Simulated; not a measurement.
Polarisabilities and homonuclear dispersion coefficients (atomic units). Method: scalar-relativistic Kohn-Sham, LDA (Slater exchange, Perdew-Wang correlation), spin-polarised, spherical densities, finite nucleus; open shells are filled with parallel spins first (spin-orbit coupling, left out, can overturn this in heavy ions); Fermi nuclear charge, rms radius of each element as measured or else 0.836 A^(1/3) + 0.57 fm; computed with a radial shooting solver on a logarithmic mesh with Libxc functionals. Response by self-consistent Sternheimer equations with the Hartree and adiabatic LDA kernel, the relativistic mass of each level held fixed and spin-orbit coupling left out. For heavy and open-shell atoms this level of theory can miss by tens of per cent. "Uncoupled" leaves out the induced potential. Quadrupole and octupole values are given only where no p, d or f shell is open.

species     configuration  alpha1 (bohr^3)  alpha1, uncoupled  alpha2 (bohr^5)  alpha3 (bohr^7)     C6     C8  recommended alpha1
Hg3+        [Xe] 4f14 5d9            5.742              9.191                -                -  33.76      -                   -
Pa       [Rn] 5f2 6d1 7s2            153.7              380.7                -                -   2625      -          154 +/- 20
Cu          [Ar] 3d10 4s1            39.11              59.55            391.8             5788  249.7  11490        46.5 +/- 0.5
Au+        [Xe] 4f14 5d10            14.24              24.77            140.5            753.6  106.7   2707                   -
In+         [Kr] 4d10 5s2            22.77              43.79            119.2             1192  155.4   4657                   -
F2+          [He] 2s2 2p3            1.227              1.584                -                -  1.568      -                   -
Rh2+             [Kr] 4d7            7.723              11.53                -                -  41.36      -                   -
Al2+             [Ne] 3s1            12.49              14.72            37.10            213.3  32.20  632.6                   -

Recommended values: Schwerdtfeger and Nagle, table of static dipole polarisabilities (2023 update), measured or computed.

Timing: 8 timed runs behind this took 0.17 to 1.9 s of wall time each (median 0.86 s), on one thread (processor not recorded).
